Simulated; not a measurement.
Reactions of `[CH3][GeH2][SiH2]P`.

Program: an electronic-structure code. Geometries: PBE0-D4/def2-TZVP. ΔE: electronic, gas phase. CCSD(T)/CBS adds triple-zeta CCSD(T) − MP2 to the extrapolated MP2 energy (def2 sets, frozen cores). This one scheme is used for every species. DFT in def2-TZVPP. Elements past krypton have def2 core potentials. For Br, Ge, Te outer-core shells are correlated without core-valence functions, which leaves a few kJ/mol of doubt a bond. Scalar relativity is left out up to krypton. Each species was taken in one conformer, which may not be the lowest.

```json
{"reaction": "`[CH3][GeH2][SiH2]P` + H₂Te → `[CH3][GeH2][TeH]` + `[SiH3]P`", "CCSD(T)/CBS(def2) (kJ/mol)": "-52"}
{"reaction": "`[CH3][GeH2][SiH2]P` + CH₃SH → `[CH3][GeH2][CH2]S` + `[SiH3]P`", "CCSD(T)/CBS(def2) (kJ/mol)": "31"}
{"reaction": "`[CH3][GeH2][SiH2]P` + HBr → `[CH3][GeH2][Br]` + `[SiH3]P`", "CCSD(T)/CBS(def2) (kJ/mol)": "-69"}
{"reaction": "`[CH3][GeH2][SiH2]P` + `O=CO` → `[SiH3]P` + `[CH3][GeH2][O]C=O`", "CCSD(T)/CBS(def2) (kJ/mol)": "?"}
{"reaction": "`[CH3][GeH2][SiH2]P` + CH₃NH₂ → `NC[SiH2]P` + `[CH3][GeH3]`", "CCSD(T)/CBS(def2) (kJ/mol)": "?"}
{"reaction": "`[CH3][GeH2][SiH2]P` + `C=N` → `C=[N][GeH2][CH3]` + `[SiH3]P`", "CCSD(T)/CBS(def2) (kJ/mol)": "16"}
{"reaction": "`[CH3][GeH2][SiH2]P` + H–F → `F[SiH2]P` + `[CH3][GeH3]`", "CCSD(T)/CBS(def2) (kJ/mol)": "-104"}
{"reaction": "`[CH3][GeH2][SiH2]P` + `C[O][AlH2]` → `[AlH2][O]P` + `C[SiH2][GeH2][CH3]`", "CCSD(T)/CBS(def2) (kJ/mol)": "-65"}
```

Fill in the missing values. (An estimate is asked.)

Computed: `[CH3][GeH2][SiH2]P` + `O=CO` → `[SiH3]P` + `[CH3][GeH2][O]C=O`: -24.9 kJ/mol; `[CH3][GeH2][SiH2]P` + CH₃NH₂ → `NC[SiH2]P` + `[CH3][GeH3]`: +31.8 kJ/mol.

Largest T1 diagnostic: 0.016, for `O=CO`.

Wall-clock times of runs on species here (2 to 14 atoms): PBE0-D4/def2-TZVPP single point (20 runs), 0.15 to 23 s each on 2 to 4 threads, plus one NVIDIA H100 GPU for one of the runs; PBE0-D4/def2-TZVP vibrational analysis (15 runs), 1.2 s to 3.5 min each on 2 to 4 threads. They ran on various AMD EPYC, Arm Neoverse and Intel Xeon processors (where recorded). Some hosts and some GPUs were shared, and the program was a development build.
